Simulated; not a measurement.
The numbers below are computed, except where a source is named.
How relativity changes the ionisation of the nobelium ion No+ ([Rn] 5f14 7s1) to No2+ ([Rn] 5f14). Spin-unpolarised spherical Kohn-Sham, PBEsol, point nucleus unless stated (finite: rms radius 5.8989 fm), a radial shooting solver on a logarithmic mesh with Libxc functionals. A level marked "c x" has the speed of light scaled by that factor.

non-rel.: E(No+) (hartree) -32788.4968; E(No2+) (hartree) -32788.1154; IE (eV) 10.378; HOMO 7s; <r> HOMO (bohr) 4.115
scalar-rel.: E(No+) (hartree) -36583.8140; E(No2+) (hartree) -36583.3422; IE (eV) 12.841; HOMO 7s; <r> HOMO (bohr) 3.391
scalar-rel., finite nucleus: E(No+) (hartree) -36533.0426; E(No2+) (hartree) -36532.5721; IE (eV) 12.802; HOMO 7s; <r> HOMO (bohr) 3.399
Dirac: E(No+) (hartree) -36803.2378; E(No2+) (hartree) -36802.7649; IE (eV) 12.869; HOMO 7s1/2; <r> HOMO (bohr) 3.392
Dirac, finite nucleus: E(No+) (hartree) -36750.9584; E(No2+) (hartree) -36750.4868; IE (eV) 12.831; HOMO 7s1/2; <r> HOMO (bohr) 3.400
Dirac, c x 2: E(No+) (hartree) -33557.5295; E(No2+) (hartree) -33557.1339; IE (eV) 10.767; HOMO 7s1/2; <r> HOMO (bohr) 3.973
Dirac, c x 5: E(No+) (hartree) -32904.7904; E(No2+) (hartree) -32904.4070; IE (eV) 10.434; HOMO 7s1/2; <r> HOMO (bohr) 4.094

NIST Atomic Spectra Database: 12.93 eV (theoretical). The relativistic part of the total energy of No+ is -3962 hartree (Dirac, finite nucleus), 12 % of the non-relativistic value. Spin polarisation and multiplet splitting of open shells are left out at every level.

Beside tabulated values, note that relativity, absent from the non-relativistic runs, is large for the heavy elements, and spin-unpolarised runs miss the spin-polarisation part of the exchange energy of open shells, and scalar-relativistic runs lack spin-orbit coupling.

Timing: 14 timed runs behind this needed 0.15 to 0.25 s of wall time each (median 0.22 s), on one thread (processor not recorded).
